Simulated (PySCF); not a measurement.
Some computed properties have been withheld. Give your best values.

C₄HClN₂O.
SMILES with atom numbers: `[N:1]#[C:2][c:3]1[n:4][cH:5][c:6]([Cl:7])[o:8]1` (hydrogens: H9 on C5)

```tsv
property	level	value
point group of the GFN2-xTB geometry	GFN2-xTB	Cs
rotational constants A, B, C of the GFN2-xTB geometry	GFN2-xTB	5.857, 0.986, 0.844 GHz
dipole moment	wB97X-D/def2-SVPD	?
HOMO energy	wB97X-D/def2-SVPD	-9.63 eV
LUMO energy	wB97X-D/def2-SVPD	-0.53 eV
lowest singlet excitation	TDDFT wB97X-D/def2-SVPD	?
lowest triplet excitation (Tamm–Dancoff)	TDA wB97X-D/def2-SVPD	3.44 eV
static isotropic polarisability	wB97X-D/def2-SVPD	?
electronic spatial extent ⟨r²⟩ about the centre of nuclear charge	wB97X-D/def2-SVPD	1192 bohr²
13C chemical shifts (computed TMS as zero) by class	GIAO PBE0/pcSseg-1	151.9 (C6), 141.3 (C3), 133.5 (C5), 114.1 (C2) ppm
1H chemical shifts (computed TMS as zero) by class	GIAO PBE0/pcSseg-1	?
isotropic shieldings of nuclei other than C and H, by class	GIAO PBE0/pcSseg-1	?
core binding energies	ΔSCF SCAN, pcX-2 on the ionised atom, pcseg-1 elsewhere, spin-free X2C, 2p3/2 from a spin–orbit splitting computed afterwards within the 2p shell	Cl2p3/2 207.8 (Cl7), C1s 292.3 (C5), C1s 292.8 (C2), C1s 294.3 (C6), C1s 294.4 (C3), N1s 405.4 (N1), N1s 406.1 (N4), O1s 541.7 (O8), Cl1s 2830.5 (Cl7) eV
```

Gas-phase values; electronic properties from PySCF, density fitting. Isolated species at its GFN2-xTB geometry, gas phase.

**Question.** Give the isotropic shieldings of nuclei other than C and H, by class.

**Answer.** -69 (N4), -60 (N1), -17 (O8), 741 (Cl7) ppm.

**Question.** Give the static isotropic polarisability.

**Answer.** 75.7 au.

**Question.** What are the 1H chemical shifts (computed TMS as zero) by class?

**Answer.** 7.35 (H9) ppm.

**Question.** What is the lowest singlet excitation?

**Answer.** 5.26 eV (236 nm, f = 0.416).

**Question.** What is the dipole moment?

**Answer.** 4.06 D.

The dipole equals about 13.5 × 10⁻³⁰ C·m (1 D = 3.33564 × 10⁻³⁰ C·m). The polarisability is 11.22 Å³ as a volume (1 au = 0.148185 Å³), or 1.18 au for each of the 64 electrons. The largest Löwdin shares of the LUMO are 0.18 on N4, 0.18 on C3, 0.16 on N1 and 0.14 on O8.

Time and hardware: 3 timed runs behind this (inputs of 9 atoms) took 28 s to 2.1 min of wall time each, on one thread (processor not recorded). Among them: PBE0/pcSseg-1 NMR shielding, 28 s; TDDFT wB97X-D/def2-SVPD, 48 s. Each time covers all that its run computed.
